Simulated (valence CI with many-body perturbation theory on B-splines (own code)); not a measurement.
## E1 line list for Md XIX

Method: valence CI with perturbative core correlation (CI+MBPT): five valence electrons over a frozen Dirac-Fock core [Xe] 4f14 5d10, radial functions for each j: 7 s, 7 p, 7 d, 7 f, 4 g, 2 h, with the one-electron correlation potential Σ1, the two-electron term Σ2, the three-electron term Σ3, Breit, model QED; selected CI, second order for the rest, scaled by the run's own slope (own B-spline code, finite nucleus).

No measured levels were compared; by estimate terms of the open shell hold to a few per cent of their energy, and close levels can change places; configurations with another count of f electrons can be misplaced by thousands of cm⁻¹. Among the levels kept, up to 1400 cm⁻¹ of a level comes from second order outside the variational space, and about a tenth of that is noise between levels of different J, which matters for small intervals.

Lines 201 to 250 of 500 in falling wavelength, among levels below 37.399 eV, chosen from the strongest by gf and those to the six lowest levels. Wavelengths and rates use the calculated energies, so an error of 2000 cm⁻¹ moves a line at 422.0 Å by 0.84 % and its rate by three times that or more. Electric multipoles are in the length gauge, E1 and E2 with the static RPA response of the core. Weak lines are less certain than strong ones. Lines between different terms over intervals too small for the method are left out, as are lines whose strength nearly cancels. Where a level lies close to another of its J and parity, the split of strength between their lines is uncertain. The highest levels of a list are the least certain.

Levels are named by their leading jj configuration (3d3/2^4 stands for four electrons in 3d with j = 3/2), which in mixed levels can hold well under half, so a name can repeat and another be missing. Letters in brackets count levels of one name in rising energy.

| λ vac (Å) | Upper | Lower | A (s⁻¹) | S (a.u.) with core polarisation | S without |
| --- | --- | --- | --- | --- | --- |
| 422.0 | (5f5/2^2 5f7/2^2 6s) J=11/2 [j] | (5f5/2 5f7/2^2 6s^2) J=9/2 [a] | 7.90e+07 | 3.51e-02 | 5.07e-02 |
| 421.8 | (5f5/2^2 5f7/2 6s 6p1/2) J=7/2 [a] | (5f5/2^2 5f7/2 6s^2) J=9/2 | 2.79e+08 | 8.26e-02 | 1.20e-01 |
| 421.8 | (5f5/2^2 5f7/2 6s 6p1/2) J=9/2 [b] | (5f5/2^2 5f7/2 6s^2) J=7/2 [b] | 3.67e+07 | 1.36e-02 | 1.97e-02 |
| 421.7 | (5f5/2 5f7/2^3 6s) J=7/2 [c] | (5f5/2 5f7/2^2 6s^2) J=7/2 [a] | 3.88e+07 | 1.15e-02 | 1.67e-02 |
| 420.5 | (5f5/2^2 5f7/2^2 6s) J=13/2 [a] | (5f5/2^2 5f7/2 6s^2) J=11/2 [a] | 4.14e+08 | 2.13e-01 | 3.07e-01 |
| 420.4 | (5f5/2^2 5f7/2^2 6s) J=7/2 [i] | (5f5/2^2 5f7/2 6s^2) J=7/2 [b] | 1.81e+08 | 5.31e-02 | 7.68e-02 |
| 420.2 | (5f5/2^2 5f7/2^2 6s) J=7/2 [g] | (5f5/2^2 5f7/2 6s^2) J=5/2 [a] | 3.14e+07 | 9.21e-03 | 1.33e-02 |
| 420.2 | (5f5/2^2 5f7/2^2 6s) J=3/2 [b] | (5f5/2^3 6s^2) J=5/2 | 1.09e+08 | 1.60e-02 | 2.33e-02 |
| 419.9 | (5f5/2^2 5f7/2 6s 6p1/2) J=11/2 [a] | (5f5/2^2 5f7/2 6s^2) J=11/2 [a] | 3.38e+07 | 1.48e-02 | 2.14e-02 |
| 419.5 | (5f5/2^2 5f7/2^2 6s) J=9/2 [d] | (5f5/2^2 5f7/2 6s^2) J=9/2 | 3.53e+06 | 1.29e-03 | 1.89e-03 |
| 419.5 | (5f5/2^2 5f7/2^2 6s) J=7/2 [d] | (5f5/2^2 5f7/2 6s^2) J=9/2 | 8.29e+06 | 2.42e-03 | 3.49e-03 |
| 419.5 | (5f5/2^2 5f7/2^2 6s) J=5/2 [e] | (5f5/2^2 5f7/2 6s^2) J=7/2 [a] | 7.89e+07 | 1.72e-02 | 2.49e-02 |
| 419.4 | (5f5/2^2 5f7/2^2 6s) J=1/2 [c] | (5f5/2^2 5f7/2 6s^2) J=1/2 | 1.93e+08 | 1.40e-02 | 2.03e-02 |
| 419.1 | (5f5/2^2 5f7/2^2 6s) J=17/2 [d] | (5f5/2^2 5f7/2 6s^2) J=15/2 | 1.58e+07 | 1.03e-02 | 1.49e-02 |
| 419.0 | (5f5/2^2 5f7/2^2 6s) J=7/2 [j] | (5f5/2^2 5f7/2 6s^2) J=7/2 [b] | 3.33e+07 | 9.67e-03 | 1.40e-02 |
| 418.1 | (5f5/2^2 5f7/2 6s 6p1/2) J=3/2 [d] | (5f5/2^2 5f7/2 6s^2) J=1/2 | 9.06e+07 | 1.31e-02 | 1.89e-02 |
| 418.0 | (5f5/2^2 5f7/2 6s 6p1/2) J=9/2 [c] | (5f5/2^2 5f7/2 6s^2) J=7/2 [b] | 1.00e+08 | 3.61e-02 | 5.20e-02 |
| 417.8 | (5f5/2^3 5f7/2 6s) J=11/2 [d] | (5f5/2^2 5f7/2 6s^2) J=9/2 | 1.65e+07 | 7.13e-03 | 1.03e-02 |
| 417.5 | (5f5/2^2 5f7/2^2 6s) J=7/2 [c] | (5f5/2^3 6s^2) J=5/2 | 1.63e+07 | 4.68e-03 | 6.74e-03 |
| 417.5 | (5f5/2^3 5f7/2 6s) J=3/2 [d] | (5f5/2^3 6s^2) J=3/2 | 2.41e+07 | 3.46e-03 | 5.01e-03 |
| 417.4 | (5f5/2^2 5f7/2 6s 6p1/2) J=3/2 [d] | (5f5/2^2 5f7/2 6s^2) J=5/2 [b] | 1.44e+08 | 2.06e-02 | 2.98e-02 |
| 417.2 | (5f5/2^2 5f7/2 6s 6p1/2) J=3/2 [a] | (5f5/2^3 6s^2) J=5/2 | 1.52e+08 | 2.17e-02 | 3.16e-02 |
| 417.1 | (5f5/2 5f7/2^3 6s) J=7/2 [b] | (5f5/2^2 5f7/2 6s^2) J=5/2 [b] | 3.25e+07 | 9.30e-03 | 1.35e-02 |
| 416.6 | (5f5/2^2 5f7/2^2 6s) J=15/2 [f] | (5f5/2 5f7/2^2 6s^2) J=13/2 [a] | 1.56e+07 | 8.91e-03 | 1.29e-02 |
| 416.4 | (5f5/2^2 5f7/2 6s 6p1/2) J=9/2 [d] | (5f5/2^2 5f7/2 6s^2) J=7/2 [b] | 3.37e+07 | 1.20e-02 | 1.74e-02 |
| 416.1 | (5f5/2^2 5f7/2^2 6s) J=5/2 [h] | (5f5/2^2 5f7/2 6s^2) J=3/2 [b] | 7.83e+07 | 1.67e-02 | 2.42e-02 |
| 416.0 | (5f5/2^2 5f7/2^2 6s) J=5/2 [e] | (5f5/2^2 5f7/2 6s^2) J=5/2 [a] | 3.43e+07 | 7.32e-03 | 1.06e-02 |
| 416.0 | (5f5/2^2 5f7/2 6s 6p1/2) J=15/2 [a] | (5f5/2^2 5f7/2 6s^2) J=13/2 | 1.02e+09 | 5.81e-01 | 8.38e-01 |
| 415.9 | (5f5/2 5f7/2^3 6s) J=13/2 | (5f5/2^2 5f7/2 6s^2) J=11/2 [b] | 3.00e+07 | 1.49e-02 | 2.15e-02 |
| 415.8 | (5f5/2^2 5f7/2 6s 6p1/2) J=13/2 [a] | (5f5/2^2 5f7/2 6s^2) J=11/2 [a] | 7.66e+08 | 3.80e-01 | 5.49e-01 |
| 415.7 | (5f5/2^2 5f7/2^2 6s) J=13/2 [d] | (5f5/2^2 5f7/2 6s^2) J=13/2 | 6.03e+07 | 2.99e-02 | 4.32e-02 |
| 415.6 | (5f5/2^2 5f7/2^2 6s) J=7/2 [e] | (5f5/2^2 5f7/2 6s^2) J=9/2 | 1.02e+07 | 2.90e-03 | 4.20e-03 |
| 415.4 | (5f5/2^2 5f7/2^2 6s) J=7/2 [k] | (5f5/2^2 5f7/2 6s^2) J=7/2 [b] | 8.46e+07 | 2.40e-02 | 3.47e-02 |
| 415.3 | (5f5/2^2 5f7/2^2 6s) J=3/2 [f] | (5f5/2^2 5f7/2 6s^2) J=1/2 | 7.85e+07 | 1.11e-02 | 1.61e-02 |
| 415.3 | (5f5/2^2 5f7/2^2 6s) J=7/2 [m] | (5f5/2^2 5f7/2 6s^2) J=5/2 [b] | 4.40e+07 | 1.24e-02 | 1.79e-02 |
| 414.8 | (5f5/2 5f7/2^3 6s) J=7/2 [a] | (5f5/2^2 6s^2 6p1/2) J=9/2 | 4.25e+07 | 1.20e-02 | 1.75e-02 |
| 414.5 | (5f5/2^2 5f7/2^2 6s) J=11/2 [j] | (5f5/2^2 5f7/2 6s^2) J=11/2 [b] | 1.76e+07 | 7.40e-03 | 1.08e-02 |
| 414.5 | (5f5/2^2 5f7/2 6s 6p1/2) J=15/2 [b] | (5f5/2 5f7/2^2 6s^2) J=13/2 [a] | 1.22e+08 | 6.86e-02 | 9.89e-02 |
| 414.4 | (5f5/2^2 5f7/2^2 6s) J=5/2 [e] | (5f5/2^2 5f7/2 6s^2) J=3/2 [a] | 5.49e+07 | 1.16e-02 | 1.68e-02 |
| 414.2 | (5f5/2^3 6s 6p1/2) J=5/2 [a] | (5f5/2^3 6s^2) J=3/2 | 5.96e+06 | 1.26e-03 | 1.82e-03 |
| 414.1 | (5f5/2^2 5f7/2^2 6s) J=9/2 [c] | (5f5/2^2 5f7/2 6s^2) J=11/2 [a] | 4.13e+07 | 1.45e-02 | 2.10e-02 |
| 414.1 | (5f5/2^2 5f7/2^2 6s) J=11/2 [k] | (5f5/2 5f7/2^2 6s^2) J=13/2 [a] | 3.04e+07 | 1.28e-02 | 1.85e-02 |
| 413.9 | (5f5/2^2 5f7/2 6s 6p1/2) J=9/2 [e] | (5f5/2^2 5f7/2 6s^2) J=7/2 [b] | 3.59e+08 | 1.25e-01 | 1.81e-01 |
| 413.7 | (5f5/2^2 5f7/2^2 6s) J=5/2 [c] | (5f5/2^3 6s^2) J=5/2 | 6.16e+07 | 1.29e-02 | 1.87e-02 |
| 413.7 | (5f5/2^2 5f7/2 6s 6p1/2) J=7/2 [a] | (5f5/2^3 6s^2) J=5/2 | 4.36e+07 | 1.22e-02 | 1.76e-02 |
| 413.6 | (5f5/2^2 5f7/2^2 6s) J=7/2 [f] | (5f5/2^2 5f7/2 6s^2) J=9/2 | 1.91e+07 | 5.34e-03 | 7.73e-03 |
| 413.5 | (5f5/2^2 5f7/2^2 6s) J=11/2 [c] | (5f5/2^2 5f7/2 6s^2) J=11/2 [a] | 1.55e+07 | 6.48e-03 | 9.43e-03 |
| 413.1 | (5f5/2 5f7/2^3 6s) J=9/2 [b] | (5f5/2 5f7/2^2 6s^2) J=9/2 [a] | 3.12e+07 | 1.09e-02 | 1.58e-02 |
| 413.0 | (5f5/2^3 5f7/2 6s) J=5/2 [e] | (5f5/2^3 6s^2) J=3/2 | 1.13e+07 | 2.35e-03 | 3.38e-03 |
| 413.0 | (5f5/2^2 5f7/2^2 6s) J=17/2 [e] | (5f5/2^2 5f7/2 6s^2) J=15/2 | 1.06e+09 | 6.62e-01 | 9.55e-01 |

Cost: the run behind this took 27 min of wall time on one thread of Intel Xeon at 2.3 GHz. The host was shared with other jobs, which can slow a run.
